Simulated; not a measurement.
Relaxations of different proposals for one formula. CH6Cl2Si2, drawn as ClC[SiH2][SiH2]Cl. Multiplicity 1 throughout.

Start A:

```xyz
11

Cl    -0.4480     1.7840     1.7143
C     -0.6507     1.5865    -0.0414
Si     0.5056     0.2606    -0.6703
Si     0.0666    -1.6892     0.3306
Cl     1.7602    -2.3527     1.3675
H     -1.6977     1.2902    -0.2566
H     -0.4268     2.5454    -0.5522
H      1.8891     0.6487    -0.3595
H      0.3558     0.1183    -2.1260
H     -0.3113    -2.6831    -0.6848
H     -1.0429    -1.5087     1.2783
```
Charge 0, spin multiplicity 1.

Calculation: PBE0/def2-TZVP, restricted.

```json
[
 {"": "A", "start": "torsions set: Cl1-C2-Si3-Si4 = 60 deg, C2-Si3-Si4-Cl5 = -120 deg", "first stationary point": "minimum", "final structure": "same bonds", "point group; torsions Cl1-C2-Si3-Si4, C2-Si3-Si4-Cl5 (°)": "C1; 57, -86", "ΔE (kcal/mol)": "1.1"},
 {"": "B", "start": "torsions set: Cl1-C2-Si3-Si4 = 60 deg, C2-Si3-Si4-Cl5 = 120 deg", "first stationary point": "minimum", "final structure": "same bonds", "point group; torsions Cl1-C2-Si3-Si4, C2-Si3-Si4-Cl5 (°)": "C1; 52, 163", "ΔE (kcal/mol)": "0.2"},
 {"": "C", "start": "torsions set: Cl1-C2-Si3-Si4 = -60 deg, C2-Si3-Si4-Cl5 = 60 deg", "first stationary point": "minimum", "final structure": "same bonds", "point group; torsions Cl1-C2-Si3-Si4, C2-Si3-Si4-Cl5 (°)": "C1; -57, 86", "ΔE (kcal/mol)": "1.1"},
 {"": "D", "start": "force-field geometry of the drawing", "first stationary point": "minimum", "final structure": "same bonds", "point group; torsions Cl1-C2-Si3-Si4, C2-Si3-Si4-Cl5 (°)": "C1; -57, 86", "ΔE (kcal/mol)": "1.1"},
 {"": "E", "start": "torsions set: Cl1-C2-Si3-Si4 = 120 deg, C2-Si3-Si4-Cl5 = -60 deg", "first stationary point": "minimum", "final structure": "same bonds", "point group; torsions Cl1-C2-Si3-Si4, C2-Si3-Si4-Cl5 (°)": "C1; 179, -55", "ΔE (kcal/mol)": "0.2"},
 {"": "F", "start": "torsions set: Cl1-C2-Si3-Si4 = 0 deg, C2-Si3-Si4-Cl5 = 120 deg", "first stationary point": "minimum", "final structure": "same bonds", "point group; torsions Cl1-C2-Si3-Si4, C2-Si3-Si4-Cl5 (°)": "C1; 61, 53", "ΔE (kcal/mol)": "0.0"},
 {"": "G", "start": "flat 2D drawing with 0.05 A of noise", "first stationary point": "minimum", "final structure": "same bonds", "point group; torsions Cl1-C2-Si3-Si4, C2-Si3-Si4-Cl5 (°)": "C1; 57, -86", "ΔE (kcal/mol)": "1.1"}
]
```

ΔE is the electronic energy of the final structure above the lowest one found. Bonds are judged by distance (1.2 times the sum of covalent radii, 1.32 for bridging hydrogen, 1.5 where pieces are held stiffly; atoms across a flat four-ring of two O, N, S or halogen bridges, and doubly bridged s-block atoms, are not joined). A few starts can't show that the lowest structure is among them.
